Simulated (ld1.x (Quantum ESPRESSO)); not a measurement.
**LDA (PZ) PAW dataset for francium (Fr), scalar-relativistic all-electron reference.**

| Property | Result |
| --- | --- |
| Element | francium (Fr) |
| Generator | ld1.x (Quantum ESPRESSO) 7.5 |
| Type | PAW |
| Functional | LDA (PZ) |
| Relativity | scalar-relativistic |
| Frozen core | [Xe] 4f14 5d10 |
| Valence charge | 9 |
| Reference configuration | 6s2 6p6 6d0 7s0.75 7p0.25 |
| Partial waves | 6s (bound): rcut 2.95, rcutus 3.45 bohr; 7s (bound): rcut 2.95, rcutus 3.45 bohr; 6p (bound): rcut 3.00, rcutus 4.00 bohr; 7p (bound): rcut 3.00, rcutus 4.00 bohr; 6d (bound, empty): rcut 3.90, rcutus 4.40 bohr; 6d channel at 1.65 Ry: rcut 3.90, rcutus 4.40 bohr |
| Local potential | all-electron potential smoothed inside 2.80 bohr (lloc = -1) |
| Core correction | a·sin(br)/r model core, default radius (core density twice the valence density) |
| Augmentation charge | PSQ, inside the norm-conserving radii |

All-electron outer shells of the reference configuration (LDA (PZ), scalar-relativistic, ld1.x):

```csv
shell,level (eV),outermost node (bohr),outermost maximum (bohr)
5p,-143.96,0.44,0.79
5d,-58.09,0.47,0.91
6s,-29.09,0.88,1.58
6p,-12.72,1.01,1.93
7s,-2.55,2.11,4.47
7p,-0.86,2.79,6.92
6d,-0.55,1.29,4.09
```

Results:

```json
{
  "Configuration tests": "test run stopped at test 7 of 9 (negative rho)",
  "Lowest eigenvalue of the overlap operator": "-0.39 (p channel); it is negative, so in a basis up to 400 Ry S is not positive definite and the file is unfit for use",
  "Density cutoff estimated by the generator": "38 Ry"
}
```

The ghost test of this file was not conclusive. Its overlap operator is not positive definite in a basis up to 400 Ry (lowest eigenvalue p -0.39), so the file is unfit for use: the generalised eigenproblem breaks down once the basis is large enough, and its test numbers describe a broken file.

Generation and tests took about 2.4 s on one core of a shared server CPU.
